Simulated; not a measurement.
Question: Coulomb parameter of the 4f shell of the promethium ion Pm2+ in the model configuration [Xe] 4f3.5 5d1.5, as a second difference U = [E(n + 1) + E(n - 1) - 2 E(n)] / (1)^2 with all orbitals relaxed. "Bare": the charge of the atom changes with n. "Screened": the 5d shell takes up the change at fixed total charge, which measures U(4f,4f) + U(5d,5d) - 2 U(4f,5d). Calculated with a radial shooting solver on a logarithmic mesh with Libxc functionals: Dirac Kohn-Sham, PBE, spin-unpolarised, spherical densities, finite nucleus; open shells are shared between the two j in proportion to 2j + 1; Fermi nuclear charge, rms radius 4.962 fm. Estimate both.

Answer: U(bare) = 16.774 eV, U(screened by 5d) = 5.032 eV.

Timing: 5 timed runs behind this needed 0.22 to 0.25 s of wall time each (median 0.23 s), on one thread (processor not recorded).
